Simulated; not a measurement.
All-electron atom: Si2+ in [Ne] 3s2 (the NIST ground configuration). Calculated with a radial shooting solver on a logarithmic mesh with Libxc functionals: non-relativistic Kohn-Sham, r2SCAN, spin-polarised, spherical densities, point nucleus; meta-GGA in the generalised Kohn-Sham scheme.

Radial electron density D(r) = 4 pi r^2 rho(r):

```
   r/bohr * D(r) (the largest magnitude, 15.8, reaches the edge; | marks zero)
 0.008237 |   *
  0.01047 |     *
  0.01331 |        *
  0.01679 |             *
  0.02134 |                  *
  0.02713 |                          *
  0.03449 |                                  *
  0.04349 |                                           *
  0.05529 |                                                  *
  0.07029 |                                                      *
  0.08936 |                                                     *
   0.1127 |                                               *
   0.1433 |                                      *
   0.1821 |                                 *
   0.2315 |                                  *
    0.292 |                                          *
   0.3712 |                                                *
   0.4718 |                                               *
   0.5998 |                                    *
   0.7564 |                     *
   0.9616 |          *
    1.222 |     *
    1.554 |    *
     1.96 |   *
    2.491 | *
    3.167 |*
    4.026 *
    5.078 *
    6.455 *
```

D(r) has 2 maxima, at r = 0.0749, 0.409 bohr, and minima at 0.196 bohr, inside which lie 2.20 electrons.

The calculation behind this took 0.09 s (wall time) on one thread (processor not recorded).
